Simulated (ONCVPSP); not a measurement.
# PBEsol ONCV dataset for Ac, scalar-relativistic all-electron reference.

ONCVPSP 4.0.1 was run on this input:

```
# ATOM AND REFERENCE CONFIGURATION
# atsym  z   nc   nv     iexc    psfile
  Ac 89.00   13    5  -116133      upf
#
#   n    l    f
    1    0    2.00
    2    0    2.00
    2    1    6.00
    3    0    2.00
    3    1    6.00
    3    2   10.00
    4    0    2.00
    4    1    6.00
    4    2   10.00
    4    3   14.00
    5    0    2.00
    5    1    6.00
    5    2   10.00
    6    0    2.00
    6    1    6.00
    6    2    1.00
    7    0    1.00
    7    1    1.00
#
# PSEUDOPOTENTIAL AND OPTIMIZATION
# lmax
    3
#
#   l,   rc,      ep,       ncon, nbas, qcut
    0    3.05    0.00    3    7    3.10
    1    2.90    0.00    4    8    4.80
    2    3.00    0.00    5    8    3.40
    3    2.60    0.21    4    8    4.30
#
# LOCAL POTENTIAL
# lloc, lpopt,  rc(5),   dvloc0
    4    5    2.20    6.00
#
# VANDERBILT-KLEINMAN-BYLANDER PROJECTORs
# l, nproj, debl
    0    2    1.90
    1    2    2.70
    2    2    3.00
    3    2    1.60
#
# MODEL CORE CHARGE
# icmod, fcfact, rcfact
    1    0.75    0.00
#
# LOG DERIVATIVE ANALYSIS
# epsh1, epsh2, depsh
   -3.00    5.00    0.02
#
# OUTPUT GRID
# rlmax, drl
    6.00    0.01
#
# TEST CONFIGURATIONS
# ncnf
    4
# nvcnf
#   n    l    f
    5
    6    0    2.00
    6    1    6.00
    6    2    1.00
    7    0    2.00
    7    1    0.00
#
    5
    6    0    2.00
    6    1    6.00
    6    2    1.00
    7    0    1.00
    7    1    0.00
#
    5
    6    0    2.00
    6    1    6.00
    6    2    1.00
    7    0    0.00
    7    1    0.00
#
    5
    6    0    2.00
    6    1    6.00
    6    2    0.00
    7    0    0.00
    7    1    0.00
#
```

Command:

```bash
oncvpsp.x < Ac.dat > Ac.out
```

Output (shortened: citation, most of the input echo, consistency checks and plot data are left out):

```
ONCVPSP  (Optimized Norm-Conservinng Vanderbilt PSeudopotential)
scalar-relativistic version 4.0.1

#   n    l    f        energy (Ha)
    1    0    2.00    -3.9355190E+03
    2    0    2.00    -7.2657395E+02
    2    1    6.00    -6.0991873E+02
    3    0    2.00    -1.8121424E+02
    3    1    6.00    -1.4856343E+02
    3    2   10.00    -1.1885291E+02
    4    0    2.00    -4.5049445E+01
    4    1    6.00    -3.4375008E+01
    4    2   10.00    -2.3165709E+01
    4    3   14.00    -1.1103082E+01
    5    0    2.00    -9.7053133E+00
    5    1    6.00    -6.4825197E+00
    5    2   10.00    -2.9925574E+00
    6    0    2.00    -1.5423829E+00
    6    1    6.00    -7.8740959E-01
    6    2    1.00    -1.1813865E-01
    7    0    1.00    -1.7357897E-01
    7    1    1.00    -6.5341557E-02

Reference configufation results
  iterations    23
  all-electron total energy (Ha)   -2.56973375D+04

Begin loop to  construct optimized pseudo wave functions
and semi-local pseudopoentials for all angular momenta

Calculating optimized projector #   1

 for l=   0

    Fraction of norm inside rc  0.989885
    Optimizing pswf for qcut=   3.11 a_B^-1,  ecut=   4.82 Ha
    Residual kinetic energy error=  3.73D-06 Ha

    Energy error per electron        Cutoff
         Ha          eV             Ha
         0.01000     0.27211        2.06
         0.00100     0.02721        2.77
         0.00010     0.00272        3.46
         0.00001     0.00027        4.17

Calculating optimized projector #   2

 for l=   0

    Fraction of norm inside rc  0.186761
    Optimizing pswf for qcut=   3.11 a_B^-1,  ecut=   4.82 Ha
    Residual kinetic energy error=  9.14D-05 Ha

    Energy error per electron        Cutoff
         Ha          eV             Ha
         0.01000     0.27211        1.69
         0.00100     0.02721        2.53
         0.00010     0.00272        4.90
         0.00001     0.00027       19.07

Calculating optimized projector #   1

 for l=   1

    Fraction of norm inside rc  0.911437
    Optimizing pswf for qcut=   4.79 a_B^-1,  ecut=  11.49 Ha
    Residual kinetic energy error=  4.02D-07 Ha

    Energy error per electron        Cutoff
         Ha          eV             Ha
         0.01000     0.27211        2.86
         0.00100     0.02721        5.83
         0.00010     0.00272        8.31
         0.00001     0.00027        9.75

Calculating optimized projector #   2

 for l=   1

    Fraction of norm inside rc  0.041705
    Optimizing pswf for qcut=   4.79 a_B^-1,  ecut=  11.49 Ha
    Residual kinetic energy error=  3.46D-07 Ha

    Energy error per electron        Cutoff
         Ha          eV             Ha
         0.01000     0.27211        2.09
         0.00100     0.02721        3.43
         0.00010     0.00272        7.40
         0.00001     0.00027        9.36

   Wellstate for l =  2  n =  9
     eigenvalue =   2.8819
     asymptotic potential =   3.3819
     half-point radius =  5.0020

Calculating optimized projector #   1

 for l=   2

    Fraction of norm inside rc  0.457177
    Optimizing pswf for qcut=   3.40 a_B^-1,  ecut=   5.78 Ha
    Residual kinetic energy error=  7.92D-05 Ha

    Energy error per electron        Cutoff
         Ha          eV             Ha
         0.01000     0.27211        2.65
         0.00100     0.02721        3.71
         0.00010     0.00272        5.56
         0.00001     0.00027       21.50

Calculating optimized projector #   2

 for l=   2

    Fraction of norm inside rc  0.205770
    Optimizing pswf for qcut=   3.40 a_B^-1,  ecut=   5.78 Ha
    Residual kinetic energy error=  3.79D-03 Ha

    Energy error per electron        Cutoff
         Ha          eV             Ha
         0.01000     0.27211        5.58
         0.00100     0.02721        7.93
         0.00010     0.00272       24.92
         0.00001     0.00027       29.61

WARNING wellstate: localized bound state found for n= 5 l= 3
WARNING this state with energy -0.04425761
WARNING will be used for the first projector

   Wellstate for l =  3  n =  7
     eigenvalue =   1.5557
     asymptotic potential =   2.0557
     half-point radius =  4.6260

Calculating optimized projector #   1

 for l=   3

    Fraction of norm inside rc  0.777276
    Optimizing pswf for qcut=   4.29 a_B^-1,  ecut=   9.22 Ha
    Residual kinetic energy error=  3.08D-02 Ha

    Energy error per electron        Cutoff
         Ha          eV             Ha
         0.01000     0.27211       16.24
         0.00100     0.02721       37.98
         0.00010     0.00272       45.92
         0.00001     0.00027       70.18

Calculating optimized projector #   2

 for l=   3

    Fraction of norm inside rc  0.261061
    Optimizing pswf for qcut=   4.29 a_B^-1,  ecut=   9.22 Ha
    Residual kinetic energy error=  1.82D-01 Ha

    Energy error per electron        Cutoff
         Ha          eV             Ha
         0.01000     0.27211       28.71
         0.00100     0.02721       48.62
         0.00010     0.00272       54.35
         0.00001     0.00027       71.69

Construct Vanderbilt / Kleinmman-Bylander projectors

B matrix Hermiticity error, ll=   0
   1   2    1.1711E-04

  Orthonormal projector coefficients -2.5476E+00  8.4558E-01

B matrix Hermiticity error, ll=   1
   1   2    3.3925E-05

  Orthonormal projector coefficients -1.9759E+00  4.1020E-01

B matrix Hermiticity error, ll=   2
   1   2    1.1842E-04

  Orthonormal projector coefficients -1.5124E+00  8.3914E-01

B matrix Hermiticity error, ll=   3
   1   2   -1.5886E-04

  Orthonormal projector coefficients -6.4293E+00 -3.0074E+00

Model core correction analysis
  based on d2Exc/dn_idn_j

d2excae - all-electron derivatives

   -2.305455D-02   -1.857392D-02   -5.051342D-03   -1.437004D-03
   -8.809837D-04
   -1.862127D-02   -2.004381D-02   -8.684442D-03   -1.756273D-03
   -5.468641D-04
   -5.341326D-03   -9.425577D-03   -7.697797D-03   -2.274983D-03
    6.030564D-05
   -1.767931D-03   -2.759716D-03   -3.241904D-03   -1.549521D-03
    3.706574D-05
   -9.700933D-04   -8.525832D-04   -4.182694D-04   -2.122010D-04
   -3.937514D-05

d2excps - pseudofunction derivatives with no core correction

   -4.328504D-02   -2.367091D-02   -5.767075D-03   -3.774135D-03
   -1.381993D-03
   -2.372016D-02   -2.334220D-02   -9.436972D-03   -2.228196D-03
   -8.203277D-04
   -6.058589D-03   -1.018145D-02   -7.796534D-03   -2.301386D-03
   -1.653186D-06
   -4.107657D-03   -3.236123D-03   -3.272855D-03   -1.786485D-03
   -5.901131D-06
   -1.471663D-03   -1.127452D-03   -4.824659D-04   -2.563010D-04
   -6.055959D-05

rms 2nd derivative error    4.410957E-03

Polynomial model core charge

d2excps - pseudofunction derivatives with core correction

   -1.755869D-02   -1.529921D-02   -4.890550D-03   -1.177287D-03
   -6.940940D-04
   -1.534626D-02   -1.956855D-02   -9.050290D-03   -1.545649D-03
   -5.127953D-04
   -5.180460D-03   -9.791385D-03   -7.808204D-03   -2.247432D-03
    3.552282D-05
   -1.508118D-03   -2.548982D-03   -3.214456D-03   -1.503647D-03
    5.251823D-05
   -7.831578D-04   -8.185008D-04   -4.431062D-04   -1.967458D-04
   -3.614334D-05

rms 2nd derivative error    1.449311E-03

Pseudoatom total energy  -30.304789

Diagnostic tests using Vanderbilt-Kleinman-Bylander pseudopotentials
  1 or more projectors used as specified by nproj input data

   l    rcore       rmatch      e in        delta e   norm test  slope test

   0   3.0614095   3.1543605  -1.5423829   0.0000026   1.0001723   1.0001616
   0   3.0614095   3.1543605  -0.1735790   0.0000111   1.0000542   0.9998296

   1   2.9009457   2.9890247  -0.7874096   0.0000002   1.0000858   1.0000876
   1   2.9009457   2.9890247  -0.0653416   0.0000007   1.0000198   1.0000166

   2   3.0069589   3.0982566  -0.1181387   0.0000002   1.0000185   1.0000214
   2   3.0069589   3.0982566   2.8818614   0.0000172   1.0001038   1.0001038

   3   2.6048094   2.6838970  -0.0442576   0.0000004   1.0000986   1.0000937
   3   2.6048094   2.6838970   1.5557424   0.0000186   1.0001060   1.0001060

 Testing for bound ghosts
   n   l    E NL Schr. Eq   E Basis Diag.   E Cutoff

   1   0       -1.542380       -1.542309     20.50
   2   0       -0.173568       -0.170744     20.50

   2   1       -0.787409       -0.787404     36.16
   3   1       -0.065341       -0.039557     36.16

   3   2       -0.118138       -0.116518     38.02

   4   3       -0.044257       -0.043021     57.31

 Testing for highly-localized positive-energy ghosts
       l    <radius>/rc     E Basis Diag.   E Cutoff

Test configuration 0

   n   l     f        eae           eps        diff
   1   0  2.0000-3935.51895374
   2   0  2.0000 -726.57394715
   2   1  6.0000 -609.91872606
   3   0  2.0000 -181.21423847
   3   1  6.0000 -148.56342573
   3   2 10.0000 -118.85291144
   4   0  2.0000  -45.04944450
   4   1  6.0000  -34.37500763
   4   2 10.0000  -23.16570900
   4   3 14.0000  -11.10308190
   5   0  2.0000   -9.70531330
   5   1  6.0000   -6.48251974
   5   2 10.0000   -2.99255737
   6   0  2.0000   -1.54238295   -1.54238031    2.64D-06
   6   1  6.0000   -0.78740959   -0.78740941    1.77D-07
   6   2  1.0000   -0.11813865   -0.11813844    2.12D-07
   7   0  1.0000   -0.17357897   -0.17356792    1.11D-05
   7   1  1.0000   -0.06534156   -0.06534088    6.78D-07

    Total energies and differences
      AE_ref= -2.56973375D+04  AE_tst= -2.56973375D+04  dif=  0.00D+00
      PS_ref= -3.03047886D+01  PS_tst= -3.03047886D+01  dif= -1.19D-12
      PSP excitation error=  1.19D-12

Test configuration 1

   n   l     f        eae           eps        diff
   1   0  2.0000-3935.46954527
   2   0  2.0000 -726.52471717
   2   1  6.0000 -609.86952548
   3   0  2.0000 -181.16489511
   3   1  6.0000 -148.51408653
   3   2 10.0000 -118.80358663
   4   0  2.0000  -45.00007590
   4   1  6.0000  -34.32564960
   4   2 10.0000  -23.11636200
   4   3 14.0000  -11.05373150
   5   0  2.0000   -9.65609187
   5   1  6.0000   -6.43339171
   5   2 10.0000   -2.94362608
   6   0  2.0000   -1.49378079   -1.49197625    1.80D-03
   6   1  6.0000   -0.74011725   -0.74012963   -1.24D-05
   6   2  1.0000   -0.08342064   -0.08363557   -2.15D-04
   7   0  2.0000   -0.14605582   -0.14591148    1.44D-04

    Total energies and differences
      AE_ref= -2.56973375D+04  AE_tst= -2.56974433D+04  dif= -1.06D-01
      PS_ref= -3.03047886D+01  PS_tst= -3.04104531D+01  dif= -1.06D-01
      PSP excitation error= -9.95D-05

Test configuration 2

   n   l     f        eae           eps        diff
   1   0  2.0000-3935.68504656
   2   0  2.0000 -726.73965718
   2   1  6.0000 -610.08446339
   3   0  2.0000 -181.37986086
   3   1  6.0000 -148.72905089
   3   2 10.0000 -119.01851887
   4   0  2.0000  -45.21501683
   4   1  6.0000  -34.54057355
   4   2 10.0000  -23.33126348
   4   3 14.0000  -11.26863159
   5   0  2.0000   -9.87072812
   5   1  6.0000   -6.64789949
   5   2 10.0000   -3.15780816
   6   0  2.0000   -1.70698800   -1.70729107   -3.03D-04
   6   1  6.0000   -0.95213444   -0.95223798   -1.04D-04
   6   2  1.0000   -0.27475934   -0.27471184    4.75D-05
   7   0  1.0000   -0.32005255   -0.32003619    1.64D-05

    Total energies and differences
      AE_ref= -2.56973375D+04  AE_tst= -2.56972118D+04  dif=  1.26D-01
      PS_ref= -3.03047886D+01  PS_tst= -3.01790562D+01  dif=  1.26D-01
      PSP excitation error= -6.32D-05

Test configuration 3

   n   l     f        eae           eps        diff
   1   0  2.0000-3935.93592602
   2   0  2.0000 -726.98979109
   2   1  6.0000 -610.33458763
   3   0  2.0000 -181.62997802
   3   1  6.0000 -148.97916289
   3   2 10.0000 -119.26859974
   4   0  2.0000  -45.46502090
   4   1  6.0000  -34.79054155
   4   2 10.0000  -23.58119312
   4   3 14.0000  -11.51855450
   5   0  2.0000  -10.12007483
   5   1  6.0000   -6.89698598
   5   2 10.0000   -3.40630549
   6   0  2.0000   -1.95325664   -1.95719391   -3.94D-03
   6   1  6.0000   -1.19506475   -1.19563486   -5.70D-04
   6   2  1.0000   -0.48996283   -0.48967562    2.87D-04

    Total energies and differences
      AE_ref= -2.56973375D+04  AE_tst= -2.56967988D+04  dif=  5.39D-01
      PS_ref= -3.03047886D+01  PS_tst= -2.97657335D+01  dif=  5.39D-01
      PSP excitation error= -3.86D-04

Test configuration 4

   n   l     f        eae           eps        diff
   1   0  2.0000-3936.28225055
   2   0  2.0000 -727.33804956
   2   1  6.0000 -610.68278823
   3   0  2.0000 -181.97744835
   3   1  6.0000 -149.32659985
   3   2 10.0000 -119.61629233
   4   0  2.0000  -45.81156986
   4   1  6.0000  -35.13698538
   4   2 10.0000  -23.92761039
   4   3 14.0000  -11.86491092
   5   0  2.0000  -10.46455035
   5   1  6.0000   -7.24080714
   5   2 10.0000   -3.74917603
   6   0  2.0000   -2.28826721   -2.28944929   -1.18D-03
   6   1  6.0000   -1.51737628   -1.51720758    1.69D-04

    Total energies and differences
      AE_ref= -2.56973375D+04  AE_tst= -2.56961725D+04  dif=  1.16D+00
      PS_ref= -3.03047886D+01  PS_tst= -2.91396430D+01  dif=  1.17D+00
      PSP excitation error= -1.64D-04
```

The run took about 5.2 s on one core of a shared server CPU.
